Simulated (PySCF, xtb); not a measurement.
Ga(F)2(Cl)(NH3) (ClF₂GaH₃N), SMILES N.[F][Ga]([F])[Cl] (of its parts, which are bonded in the computed structure), neutral, multiplicity 1.

xtb with GFN2-xTB at its own geometry gives an orbital gap of 5.38 eV and a dipole moment of 6.32 D.

The structure is a stationary point at PBE0-D3(BJ)/def2-SVP. The structure was generated by enumeration; whether it is a known compound was not checked.

Question: What does PySCF with PBE/def2-TZVP give? (Estimate from the structure and the level; the computed values follow.)

Answer: gap 5.83 eV (levels -7.43 and -1.60 eV), dipole 6.24 D.
